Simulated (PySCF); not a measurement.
**A survey of $^{29}$Si NMR shifts**

Non-relativistic Hamiltonian, one averaged value for each set of equivalent atoms, no solvent, a single conformation. PBE0/pcSseg-1 with gauge-including orbitals; GFN2-xTB geometry; PySCF 2.14.

Shieldings were converted by a linear fit to measured shifts: $^{29}$Si: δ = 279.94 − 0.822σ (rms 8.9 ppm, 72 shifts, 25.8 ppm with the 6 outliers that the fit left out vs TMS, solution or neat liquid). A few per cent of atoms miss by over 2 rms, more outside the fitted compound classes.

Q: Give the $^{29}$Si shifts of `C[S@@](=O)/C=C\C(=O)CC[SiH3]`, `C[Si@@H](O)[Si@](F)([SiH3])O[SiH3]`, `C=C(C)[Si](C)(C)C=O`, `CC[Si](N)(N)S[SiH3]`, `C=N[Si@@](N)(P)C#CC`.

A: 
```json
{"compound": "C[S@@](=O)/C=C\\C(=O)CC[SiH3]", "environment": "silicon bonded to C, 3 H", "δ (ppm)": "-63.8"}
{"compound": "[CH3:1][Si@@H:2]([OH:3])[Si@:4]([F:5])([SiH3:6])[O:7][SiH3:8]", "environment": "Si4: silicon bonded to F, O, 2 Si", "δ (ppm)": "12.7"}
{"compound": "[CH3:1][Si@@H:2]([OH:3])[Si@:4]([F:5])([SiH3:6])[O:7][SiH3:8]", "environment": "Si2: silicon bonded to C, O, Si, H", "δ (ppm)": "-12.6"}
{"compound": "[CH3:1][Si@@H:2]([OH:3])[Si@:4]([F:5])([SiH3:6])[O:7][SiH3:8]", "environment": "Si8: silicon bonded to O, 3 H", "δ (ppm)": "-43.5"}
{"compound": "[CH3:1][Si@@H:2]([OH:3])[Si@:4]([F:5])([SiH3:6])[O:7][SiH3:8]", "environment": "Si6: silicon bonded to Si, 3 H", "δ (ppm)": "-103.9"}
{"compound": "C=C(C)[Si](C)(C)C=O", "environment": "silicon bonded to 4 C", "δ (ppm)": "-30.3"}
{"compound": "[CH3:1][CH2:2][Si:3]([NH2:4])([NH2:5])[S:6][SiH3:7]", "environment": "Si3: silicon bonded to C, 2 N, S", "δ (ppm)": "-5.6"}
{"compound": "[CH3:1][CH2:2][Si:3]([NH2:4])([NH2:5])[S:6][SiH3:7]", "environment": "Si7: silicon bonded to S, 3 H", "δ (ppm)": "-55.6"}
{"compound": "C=N[Si@@](N)(P)C#CC", "environment": "silicon bonded to C, 2 N, P", "δ (ppm)": "-33.1"}
```

Cost: 5 timed runs behind this (PBE0/pcSseg-1 NMR shielding; inputs of 17 to 22 atoms) took 63 to 85 s of wall time each (median 70 s), on one thread of Arm Neoverse N1 or Arm Neoverse V2. The hosts were shared with other jobs.
